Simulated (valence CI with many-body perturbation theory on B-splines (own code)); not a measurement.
# Cf77+: one-electron terms

Calculated by valence CI with perturbative core correlation (CI+MBPT): three valence electrons over a frozen Dirac-Fock core [Ar], radial functions for each j: 7 s, 7 p, 8 d, 6 f, 4 g, 1 h, with the one-electron correlation potential Σ1 (screened to all orders), the two-electron term Σ2, the three-electron term Σ3, Breit, model QED; selected single and double excitations, second order for the rest, scaled by the run's own slope (own B-spline code, finite nucleus).

The last digits are not significant, and no measured levels were compared; by estimate large intervals hold to a few tenths of a per cent, small ones and those within an open d or f shell to about a per cent. Excitations out of the core, of the other parity, are not computed and may begin above about 340 eV (a cautious bound); beyond it only levels of the ground parity were kept, without lifetimes. Only levels of the ground parity were solved; by the run's estimate the other parity begins above the list, which can be wrong where configurations are misplaced.

These are the spectroscopic orbitals of the CI (the correlating ones are not listed), shaped by the core and the other valence electrons. h is the expectation value of the core's Dirac-Fock operator, without the valence repulsion; Σ1 is computed up to l = 3 at one energy for each symmetry, that of its lowest orbital but kept below the first core excitation, so for empty shells it is not the orbital's own correlation shift; Breit and QED include the response of the core.

| Orbital | h (hartree) | Σ1 (cm⁻¹) | Breit (cm⁻¹) | QED (cm⁻¹) | ⟨r⟩ (bohr) |
| --- | --- | --- | --- | --- | --- |
| 4s1/2 | -246.91 | -9976 | 53576 | 42567 | 0.2462 |
| 5s1/2 | -151.44 | -3777 | 25251 | 20729 | 0.4016 |
| 6s1/2 | -102.26 | -1887 | 13658 | 11544 | 0.5958 |
| 4p1/2 | -241.86 | -12320 | 85409 | 6976 | 0.2393 |
| 5p1/2 | -148.94 | -4478 | 41112 | 3444 | 0.3964 |
| 6p1/2 | -100.86 | -2224 | 22180 | 1932 | 0.5923 |
| 4p3/2 | -221.82 | -10353 | 40941 | 8452 | 0.2627 |
| 5p3/2 | -139.12 | -4045 | 20355 | 4265 | 0.4256 |
| 6p3/2 | -95.329 | -2059 | 13213 | 2429 | 0.6275 |
| 3d3/2 | -395.14 | -24002 | 94587 | -4744 | 0.1156 |
| 4d3/2 | -215.44 | -12514 | 37183 | -1162 | 0.2444 |
| 5d3/2 | -136.03 | -4882 | 18316 | -473 | 0.4105 |
| 3d5/2 | -384.51 | -18783 | 51449 | 563 | 0.1205 |
| 4d5/2 | -211.23 | -11081 | 20263 | 782 | 0.2504 |
| 5d5/2 | -133.9 | -4212 | 9934 | 486 | 0.4179 |
| 4f5/2 | -205.81 | -31165 | 7447 | -1463 | 0.2188 |
| 5f5/2 | -131.38 | -11756 | 3253 | -684 | 0.3885 |
| 4f7/2 | -204.16 | -21310 | 1847 | -451 | 0.2217 |
| 5f7/2 | -130.51 | -8171 | 1038 | -170 | 0.3920 |
| 5g7/2 | -129.06 |  | 755 | -249 | 0.3468 |
| 5g9/2 | -128.62 |  | 39.6 | 18.1 | 0.3487 |

Among the shells of the start configuration 3d3, Σ1 is largest in size for 3d3/2, where it is 0.028 % of h.

Lowest root of each symmetry, sizes in configuration state functions:

```tsv
J	Parity	Roots	Reference	Variational	Second order	Change by selected CI (cm⁻¹)	Change by second order (cm⁻¹)
1/2	even	2	54	2129	238	-7546	0
3/2	even	5	90	3921	2395	-7976	0
5/2	even	5	102	4751	352	-5759	0
7/2	even	3	89	4578	455	-6649	0
9/2	even	3	68	3892	386	-6255	0
11/2	even	1	37	2624	528	-6086	-1
```

Run time: the run behind this took 12 s on one thread of Intel Xeon at 2.3 GHz. The host was shared with other jobs.
